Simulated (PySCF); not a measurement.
**Diatomics of P with the alkali metals**

PBE0 with triple-zeta basis sets in PySCF, for the lowest determinant that a PBE0 search found; no spin–orbit coupling. De refers to high-spin ground-configuration atoms. A positive dipole means M(−)P(+).

```
 M                   basis  state (unpaired electrons)  Re (Å)  ωe (cm⁻¹)  De (eV)  μ (D)
Li            x2c-TZVPPall              triplet (π ↑↑)   2.320        497     1.74  -6.66
Na            x2c-TZVPPall              triplet (π ↑↑)   2.648        282     1.33  -6.99
 K              def2-TZVPP              triplet (π ↑↑)   3.037        212     1.30  -9.30
Rb            x2c-TZVPPall              triplet (π ↑↑)   3.139        182     1.33  -9.44
Cs              def2-TZVPP              triplet (π ↑↑)   3.279        168     1.39  -9.90
Fr  cc-pVTZ-X2C/cc-pVTZ-DK              triplet (π ↑↑)   3.335        160     1.29  -9.22
```

The shortest bond is that of LiP (2.320 Å), the longest that of FrP (3.335 Å).

The rows differ in basis set, which adds steps of its own.

Down a group the atoms grow and get heavier, so bonds lengthen and wavenumbers fall; this series shows no clear exception.

Spin–orbit coupling is left out, which matters for elements this heavy, above all for dissociation energies. States were picked by a PBE0 search and need not be the measured ground states.
